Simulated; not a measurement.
Reactions of CH$_{6}$OSn (`O[CH2][SnH3]`).

Calculated with an electronic-structure code (gas phase, PBE0-D4/def2-TZVP geometries, no zero-point term in ΔE). CCSD(T)/CBS is the MP2 limit (def2-TZVPP, def2-QZVPP) plus CCSD(T) − MP2 in def2-TZVPP, frozen cores. This one scheme is used for every species. Elements past krypton have def2 core potentials. For Sn outer-core shells are correlated without core-valence functions, which leaves a few kJ/mol of doubt a bond. One conformer a species, not always the lowest.

Order these by ΔE at CCSD(T)/CBS, lowest first. (Best estimate.)
A. `O[CH2][SnH3]` + CH₃NH₂ → `CN[CH2][SnH3]` + H₂O
B. `O[CH2][SnH3]` + NH₃ → `[NH2][SnH3]` + CH₃OH
C. `O[CH2][SnH3]` + `OCO[SiH2]O` → `O[CH2][SnH2][OH]` + `OCO[SiH3]`
D. `O[CH2][SnH3]` + H₂ → `[CH3][SnH3]` + H₂O
E. `O[CH2][SnH3]` + `N=C=O` → `O=C=[N][SnH3]` + CH₃OH
F. `O[CH2][SnH3]` + `C=C=C(C)S` → `O[CH2][SnH2][SH]` + `C=C=CC`
G. `O[CH2][SnH3]` + `C#CC(C)OC` → `C#C[CH](C)[SnH3]` + `COCO`

D (-33.8 kcal/mol), F (-28.3 kcal/mol), E (-19.9 kcal/mol), G (-12.9 kcal/mol), A (-10.3 kcal/mol), B (-5.5 kcal/mol), C (+23.0 kcal/mol).

Largest T1 diagnostic: 0.018, for `N=C=O`.

Wall-clock times of runs on species here: PBE0-D4/def2-TZVP vibrational analysis (12 runs), 0.15 s to 2.4 min each. They ran on 2 to 4 threads of various AMD EPYC, Arm Neoverse and Intel Xeon processors (where recorded). Some shared hosts; development build.
